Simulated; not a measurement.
`O[SiH](O)/C=[CH]\[GeH3]` + `O[SiH](Cl)CF` → `O[SiH](O)C[SiH](O)Cl` + `F/C=[CH]/[GeH3]`  (redistribution)

Isolated molecules relaxed with PBE0-D4/def2-TZVP; ΔE leaves out vibrations. CBS: MP2 limit from def2 TZ/QZ plus the TZ coupled-cluster correction, frozen cores. Double bonds are as drawn, so ΔE can hold a change between cis and trans. DFT in def2-TZVPP. For Ge outer-core shells are correlated without core-valence functions, which leaves a few kJ/mol of doubt a bond. Scalar relativity is left out up to krypton. One conformer a species, not always the lowest.

`O[SiH](O)/C=[CH]\[GeH3]`:

Z-matrix (Å, degrees):
```
Si
O 1 1.644
C 1 1.851 2 105.1
O 1 1.643 2 113.2 3 121.4
H 1 1.482 2 110.9 3 -123.0
H 2 0.958 1 118.5 3 165.9
C 3 1.336 1 127.9 2 -9.7
H 3 1.093 1 115.2 2 170.2
H 4 0.959 1 117.2 2 -65.5
Ge 7 1.958 3 129.3 1 -1.1
H 7 1.091 3 117.6 1 179.6
H 10 1.543 7 105.5 3 -172.5
H 10 1.534 7 112.1 3 70.1
H 10 1.534 7 112.2 3 -54.9
```

`O[SiH](Cl)CF`:

Cartesian coordinates in Å:
```
O -1.665 0.403 0.700
Si -0.056 0.161 0.795
Cl 0.947 1.927 1.099
C 0.585 -0.590 -0.811
F 0.092 0.158 -1.879
H -1.996 0.880 -0.064
H 0.188 -0.721 1.953
H 1.677 -0.597 -0.867
H 0.229 -1.620 -0.926
```

`O[SiH](O)C[SiH](O)Cl`:

Cartesian coordinates in Å:
```
O -2.239 -0.340 0.461
Si -1.109 -0.466 -0.712
O -0.729 1.005 -1.387
C 0.526 -1.070 -0.064
Si 1.445 0.222 0.903
O 1.717 1.545 -0.004
Cl 0.249 0.687 2.546
H -1.947 0.045 1.293
H -1.721 -1.339 -1.738
H -1.442 1.500 -1.795
H 0.361 -1.957 0.554
H 1.161 -1.363 -0.909
H 2.738 -0.213 1.464
H 0.991 1.743 -0.613
```

`F/C=[CH]/[GeH3]`:

Z-matrix (Å, degrees):
```
Ge
C 1 1.931
H 1 1.537 2 110.3
H 1 1.537 2 108.4 3 120.1
H 1 1.537 2 110.3 3 -119.9
C 2 1.320 1 121.1 3 -120.4
H 2 1.086 1 120.6 3 59.6
F 6 1.338 2 122.6 1 -180.0
H 6 1.086 2 126.1 1 0.0
```

| level | ΔE (kJ/mol) |
| --- | --- |
| PBE-D4 | -96.9 |
| CCSD/CBS(def2) | -88.5 |

Task: What does CCSD(T)/CBS give? (Best estimate.)

Result: Computed: -91.1 kJ/mol. The listed levels differ from it by -5.8, 2.6 kJ/mol.

Largest T1 diagnostic among the species: 0.012.

In def2-TZVPP, CCSD(T) changes the Hartree–Fock value by −14.6 kJ/mol (the triples alone add −2.6 kJ/mol) and MP2 changes it by −20.2 kJ/mol. The D4 term adds −4.0 kJ/mol with B3LYP and −2.3 kJ/mol with PBE0; it sums over pairs of atoms, weighted by their polarisabilities, and B3LYP, whose exchange is more repulsive, gets the larger term.

B3LYP here is the variant with VWN-RPA as its local correlation; programs differ in this.

CCSD(T)/CBS has its own doubt, a few kJ/mol and more with outer-core shells, so smaller differences from it don't rank the levels.

Wall times of runs on species here (9 to 14 atoms): PBE-D4/def2-TZVPP single point (4 runs), 1.4 to 11 s each on 2 to 4 threads, plus one NVIDIA H100 GPU for 2 of the runs; PBE0-D4/def2-TZVPP single point (4 runs), 1.7 to 9.5 s each on 2 to 4 threads, plus one NVIDIA H100 GPU for 2 of the runs; PBE0-D4/def2-TZVP relaxation (4 runs), 13 to 84 s each on 2 to 4 threads, plus one NVIDIA H100 GPU for 2 of the runs; CCSD(T)/def2-TZVPP single point (4 runs), 7.5 s to 2.2 min each on 2 to 4 threads, plus one NVIDIA H100 GPU for 2 of the runs. They ran on various AMD EPYC and Arm Neoverse processors. The hosts and some GPUs were shared, so the times are rough. The program was a development build.
